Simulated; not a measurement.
The numbers below are computed, except where a source is named.
Bi, configuration [Xe] 4f14 5d10 6s1 6p3 7s1 (not the ground configuration).

Level of theory: Dirac Kohn-Sham, LDA (Slater exchange, Perdew-Wang correlation), spin-unpolarised, spherical densities, finite nucleus; open shells are shared between the two j in proportion to 2j + 1; Fermi nuclear charge, rms radius 5.5211 fm (a radial shooting solver on a logarithmic mesh with Libxc functionals).

Energy parts (eV):
total: -586753.70
kinetic: 685124.42
electron-nucleus: -1486699.04
Hartree: 225343.01
exchange-correlation: -10522.08

Orbitals (lengths in bohr, moments of r in powers of bohr; r(max) is where P^2 peaks; r(90%) holds 90 % of the orbital's charge):
1s1/2: occ. 2; eigenvalue (eV) -90386.44; r(90%) 0.0290; <r> 0.01581; <r^4> 3.340e-07; r(max) 0.009669
2s1/2: occ. 2; eigenvalue (eV) -16232.78; r(90%) 0.103; <r> 0.06583; <r^4> 0.00004760; r(max) 0.05647
2p1/2: occ. 2; eigenvalue (eV) -15609.13; r(90%) 0.0903; <r> 0.05390; <r^4> 0.00002793; r(max) 0.04119
2p3/2: occ. 4; eigenvalue (eV) -13292.17; r(90%) 0.102; <r> 0.06294; <r^4> 0.00004568; r(max) 0.04903
3s1/2: occ. 2; eigenvalue (eV) -3921.586; r(90%) 0.252; <r> 0.1712; <r^4> 0.001716; r(max) 0.1589
3p1/2: occ. 2; eigenvalue (eV) -3637.194; r(90%) 0.244; <r> 0.1616; <r^4> 0.001481; r(max) 0.1478
3p3/2: occ. 4; eigenvalue (eV) -3118.550; r(90%) 0.267; <r> 0.1781; <r^4> 0.002125; r(max) 0.1637
3d3/2: occ. 4; eigenvalue (eV) -2647.703; r(90%) 0.240; <r> 0.1545; <r^4> 0.001387; r(max) 0.1268
3d5/2: occ. 6; eigenvalue (eV) -2537.638; r(90%) 0.247; <r> 0.1595; <r^4> 0.001544; r(max) 0.1312
4s1/2: occ. 2; eigenvalue (eV) -903.2340; r(90%) 0.541; <r> 0.3772; <r^4> 0.03731; r(max) 0.3566
4p1/2: occ. 2; eigenvalue (eV) -779.2497; r(90%) 0.549; <r> 0.3779; <r^4> 0.03912; r(max) 0.3537
4p3/2: occ. 4; eigenvalue (eV) -651.1758; r(90%) 0.598; <r> 0.4128; <r^4> 0.05528; r(max) 0.3858
4d3/2: occ. 4; eigenvalue (eV) -448.2944; r(90%) 0.620; <r> 0.4163; <r^4> 0.06302; r(max) 0.3763
4d5/2: occ. 6; eigenvalue (eV) -424.3815; r(90%) 0.636; <r> 0.4274; <r^4> 0.06978; r(max) 0.3860
4f5/2: occ. 6; eigenvalue (eV) -160.7788; r(90%) 0.694; <r> 0.4381; <r^4> 0.1014; r(max) 0.3394
4f7/2: occ. 8; eigenvalue (eV) -155.2834; r(90%) 0.703; <r> 0.4442; <r^4> 0.1071; r(max) 0.3438
5s1/2: occ. 2; eigenvalue (eV) -162.6447; r(90%) 1.18; <r> 0.8310; <r^4> 0.8592; r(max) 0.7711
5p1/2: occ. 2; eigenvalue (eV) -119.4221; r(90%) 1.27; <r> 0.8841; <r^4> 1.144; r(max) 0.8059
5p3/2: occ. 4; eigenvalue (eV) -94.5125; r(90%) 1.40; <r> 0.9742; <r^4> 1.699; r(max) 0.8826
5d3/2: occ. 4; eigenvalue (eV) -34.0558; r(90%) 1.81; <r> 1.204; <r^4> 4.676; r(max) 1.016
5d5/2: occ. 6; eigenvalue (eV) -31.0078; r(90%) 1.88; <r> 1.247; <r^4> 5.423; r(max) 1.047
6s1/2: occ. 1; eigenvalue (eV) -18.8358; r(90%) 3.05; <r> 2.106; <r^4> 37.82; r(max) 1.844
6p1/2: occ. 1; eigenvalue (eV) -9.7733; r(90%) 3.79; <r> 2.552; <r^4> 89.35; r(max) 2.146
6p3/2: occ. 2; eigenvalue (eV) -7.3661; r(90%) 4.33; <r> 2.902; <r^4> 152.2; r(max) 2.421
7s1/2: occ. 1; eigenvalue (eV) -2.0304; r(90%) 9.13; <r> 6.226; <r^4> 2949; r(max) 5.370

The highest occupied level is 7s1/2 at -2.030 eV. The density falls to 0.001 e/bohr^3 at r = 5.11 bohr. Summed over all electrons, <r^2> = 108.0 bohr^2, which gives a Langevin (diamagnetic) susceptibility term of -85.5 x 10^-6 cm^3/mol.

Run time: the calculation behind this took 0.19 s of wall time on one thread (processor not recorded).
